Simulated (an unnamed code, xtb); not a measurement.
**Two structures of CH2FSiZn+**

We compare I, a singlet given by its coordinates, with II, a singlet given by its coordinates. Both are isolated ions in the gas phase, relaxed with r2SCAN-D4/def2-SVP.

I (Å):

```xyz
6

C     0.9774   -0.1147   -1.1983
F     0.1622    0.5630   -3.5749
Si   -0.6432    0.3559   -2.0678
Zn    2.1245    0.0570   -2.7996
H     1.2908    0.5679   -0.3824
H     1.0037   -1.1381   -0.7717
```

Close contacts (Å): C1–Si3 1.90, C1–Zn4 1.98, F2–Si3 1.72, F2–Zn4 2.17, Si3–Zn4 2.88, C1–H5 1.11, C1–H6 1.11.

II (Å):

| atom | x (Å) | y (Å) | z (Å) |
| --- | --- | --- | --- |
| C | 1.1588 | -0.5040 | -1.9191 |
| F | -1.2102 | 0.8533 | -1.3417 |
| Si | 0.3392 | 0.8251 | -0.9018 |
| Zn | 1.8849 | 1.2399 | -2.7844 |
| H | 0.6477 | -1.3007 | -2.4901 |
| H | 2.1311 | -0.8608 | -1.5172 |

Close contacts (Å): C1–Si3 1.86, C1–Zn4 2.08, F2–Si3 1.61, Si3–Zn4 2.47, C1–H5 1.11, C1–H6 1.11.

Energies in hartree; the thermal terms are from r2SCAN-D4/def2-SVP harmonic frequencies (ideal gas, rigid rotor, one conformer each, 298.15 K, 1 atm) and include the zero-point energy:

|  | I | II |
| --- | --- | --- |
| E, CCSD(T)/def2-TZVP | −2206.153572 | −2206.140990 |
| zero-point energy | 0.027405 | 0.027812 |
| H(298 K) − E | 0.033792 | 0.034368 |
| G(298 K) − E | −0.002515 | −0.002608 |

Work out ΔE, ΔE₀, ΔH and ΔG for I → II in kcal/mol (1 Eh = 627.51 kcal/mol) and the equilibrium ratio [II]/[I].

1. ΔE = −2206.140990 − (−2206.153572) = +0.012582 Eh = +7.90 kcal/mol.
2. ΔE₀ = ΔE + ΔZPE = +0.012582 + (+0.000407) Eh = +8.15 kcal/mol.
3. ΔH = ΔE + (+0.000576) Eh = +8.26 kcal/mol.
4. ΔG = ΔE + (−0.000093) Eh = +7.84 kcal/mol, so ΔS = (ΔH − ΔG)/T = +5.9 J/(mol K).
5. kT = 0.9442 mEh, so K = [II]/[I] = exp(−ΔG/kT) = exp(−13.23) ≈ 1.8 × 10^−6.

Structure I is favoured at this temperature. An error of 1 kcal/mol in ΔG would change K by a factor of 5.4. Mirror images and further conformers aren't counted.

Other levels gave ΔE = +10.9 (r2SCAN-D4/def2-SVP); +10.3 (HF/def2-TZVP); +7.5 (MP2/def2-TZVP) kcal/mol. The correlated steps freeze 12 core orbitals; the last core shell of Zn is correlated, in a basis made for valence electrons. Programs: unnamed code.

The unnamed code was a development build.
